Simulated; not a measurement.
The bohrium ion Bh11+, configuration [Rn] 5f10.

All-electron calculation, scalar-relativistic Kohn-Sham, LDA (Slater exchange, VWN5 correlation), spin-polarised, spherical densities, finite nucleus; open shells are filled with parallel spins first (spin-orbit coupling, left out, can overturn this in heavy ions); Fermi nuclear charge, rms radius 5.97 fm (estimated from 0.836 A^(1/3) + 0.57 fm). Program: a radial shooting solver on a logarithmic mesh with Libxc functionals.

Energy parts (eV):
part                       energy
total                 -1127235.94
kinetic                1437371.28
electron-nucleus      -2937155.13
Hartree                 388817.09
exchange-correlation    -16269.18

Orbitals (lengths in bohr, moments of r in powers of bohr):
1s down: occ. 1; eigenvalue (eV) -169939.6; <r> 0.01070; <r^4> 8.325e-08; <1/r> 166.7; <r^2> 0.0001651
1s up: occ. 1; eigenvalue (eV) -169939.6; <r> 0.01070; <r^4> 8.325e-08; <1/r> 166.7; <r^2> 0.0001651
2s up: occ. 1; eigenvalue (eV) -33992.18; <r> 0.04486; <r^4> 0.00001046; <1/r> 39.38; <r^2> 0.002415
2s down: occ. 1; eigenvalue (eV) -33992.12; <r> 0.04486; <r^4> 0.00001046; <1/r> 39.38; <r^2> 0.002415
2p up: occ. 3; eigenvalue (eV) -26404.66; <r> 0.04413; <r^4> 0.00001161; <1/r> 29.46; <r^2> 0.002398
2p down: occ. 3; eigenvalue (eV) -26404.59; <r> 0.04413; <r^4> 0.00001161; <1/r> 29.46; <r^2> 0.002398
3s up: occ. 1; eigenvalue (eV) -9134.265; <r> 0.1166; <r^4> 0.0003697; <1/r> 14.20; <r^2> 0.01561
3s down: occ. 1; eigenvalue (eV) -9133.299; <r> 0.1166; <r^4> 0.0003697; <1/r> 14.20; <r^2> 0.01561
3p up: occ. 3; eigenvalue (eV) -7094.703; <r> 0.1247; <r^4> 0.0005123; <1/r> 11.50; <r^2> 0.01809
3p down: occ. 3; eigenvalue (eV) -7093.661; <r> 0.1247; <r^4> 0.0005123; <1/r> 11.50; <r^2> 0.01809
3d up: occ. 5; eigenvalue (eV) -5729.382; <r> 0.1146; <r^4> 0.0004076; <1/r> 10.43; <r^2> 0.01533
3d down: occ. 5; eigenvalue (eV) -5728.514; <r> 0.1146; <r^4> 0.0004075; <1/r> 10.43; <r^2> 0.01533
4s up: occ. 1; eigenvalue (eV) -2676.679; <r> 0.2490; <r^4> 0.006980; <1/r> 6.230; <r^2> 0.07000
4s down: occ. 1; eigenvalue (eV) -2675.967; <r> 0.2490; <r^4> 0.006979; <1/r> 6.229; <r^2> 0.07000
4p up: occ. 3; eigenvalue (eV) -2014.692; <r> 0.2758; <r^4> 0.01077; <1/r> 5.191; <r^2> 0.08635
4p down: occ. 3; eigenvalue (eV) -2014.028; <r> 0.2758; <r^4> 0.01077; <1/r> 5.191; <r^2> 0.08632
4d up: occ. 5; eigenvalue (eV) -1494.788; <r> 0.2846; <r^4> 0.01310; <1/r> 4.663; <r^2> 0.09304
4d down: occ. 5; eigenvalue (eV) -1494.052; <r> 0.2846; <r^4> 0.01308; <1/r> 4.663; <r^2> 0.09299
4f up: occ. 7; eigenvalue (eV) -993.8090; <r> 0.2717; <r^4> 0.01232; <1/r> 4.317; <r^2> 0.08527
4f down: occ. 7; eigenvalue (eV) -992.8037; <r> 0.2716; <r^4> 0.01230; <1/r> 4.317; <r^2> 0.08522
5s up: occ. 1; eigenvalue (eV) -804.0141; <r> 0.4947; <r^4> 0.1037; <1/r> 2.942; <r^2> 0.2736
5s down: occ. 1; eigenvalue (eV) -801.3463; <r> 0.4943; <r^4> 0.1033; <1/r> 2.946; <r^2> 0.2731
5p up: occ. 3; eigenvalue (eV) -584.6311; <r> 0.5654; <r^4> 0.1803; <1/r> 2.455; <r^2> 0.3584
5p down: occ. 3; eigenvalue (eV) -581.4784; <r> 0.5650; <r^4> 0.1800; <1/r> 2.458; <r^2> 0.3579
5d up: occ. 5; eigenvalue (eV) -397.3390; <r> 0.6376; <r^4> 0.3073; <1/r> 2.102; <r^2> 0.4596
5d down: occ. 5; eigenvalue (eV) -394.0192; <r> 0.6375; <r^4> 0.3080; <1/r> 2.103; <r^2> 0.4598
6s up: occ. 1; eigenvalue (eV) -273.3077; <r> 0.9880; <r^4> 1.602; <1/r> 1.379; <r^2> 1.083
6s down: occ. 1; eigenvalue (eV) -270.9845; <r> 0.9915; <r^4> 1.626; <1/r> 1.372; <r^2> 1.090
5f up: occ. 7; eigenvalue (eV) -222.1401; <r> 0.7605; <r^4> 0.7073; <1/r> 1.696; <r^2> 0.6665
5f down: occ. 3; eigenvalue (eV) -218.9737; <r> 0.7630; <r^4> 0.7217; <1/r> 1.692; <r^2> 0.6716
6p up: occ. 3; eigenvalue (eV) -208.6278; <r> 1.166; <r^4> 3.118; <1/r> 1.134; <r^2> 1.509
6p down: occ. 3; eigenvalue (eV) -207.0024; <r> 1.172; <r^4> 3.177; <1/r> 1.126; <r^2> 1.523

The highest occupied level is 6p down at -207.00 eV. Spin moment in Bohr magnetons: 4. The electron density at the nucleus is 2.554e+07 e/bohr^3 (large components only).

The calculation behind this took 0.3 s of wall time on one thread (processor not recorded).
